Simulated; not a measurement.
Consider the formal exchange of groups at a C–Zn bond: `N[CH2][ZnH]` + CH₃OH → `NCCO` + `[ZnH2]`.

Computed with an electronic-structure code on PBE0-D4/def2-TZVP structures; ΔE is electronic, products minus reactants. CCSD(T)/CBS is the MP2 limit (def2-TZVPP, def2-QZVPP) plus CCSD(T) − MP2 in def2-TZVPP, frozen cores. This one scheme is used for every species. DFT in def2-TZVPP. Scalar relativity is left out up to krypton. One conformer a species, not always the lowest.

CCSD(T)/CBS gives -3.6 kcal/mol.

(1) Another level gave -1.4 kcal/mol. Which?
A. PBE/def2-TZVPP
B. LDA (SPW92)/def2-TZVPP
C. PBE0/def2-TZVPP
D. revPBE/def2-TZVPP

(2) What do rigid-rotor, harmonic-oscillator terms from PBE0-D4/def2-TZVP frequencies (298.15 K, 1 bar) make of the CCSD(T)/CBS value? (Estimate.)

Largest T1 diagnostic among the species: 0.016.

Answers

(1) D. revPBE -1.4, LDA (SPW92) -5.8, PBE0 -3.9, PBE -2.6 kcal/mol.

(2) The program gave: ΔZPE = -0.7 kcal/mol, ΔH = -4.6 kcal/mol, ΔS = -36 J/(mol·K), ΔG = -2.0 kcal/mol.

From BLYP to BHLYP (50 % exact exchange), in def2-TZVPP and without D4, ΔE moves by −3.4 kcal/mol. At CCSD(T), def2-SVP lies −2.8 kcal/mol from the extrapolated value and def2-TZVPP −0.9 kcal/mol.

Wall times of runs on species here (3 to 11 atoms): PBE0-D4/def2-TZVPP single point (4 runs), 0.75 to 7.5 s each; PBE0-D4/def2-TZVP vibrational analysis (4 runs), 9 s to 4.9 min each. They ran on 2 threads of Arm Neoverse V2 (where recorded). Some hosts were shared with other jobs. The program was a development build.
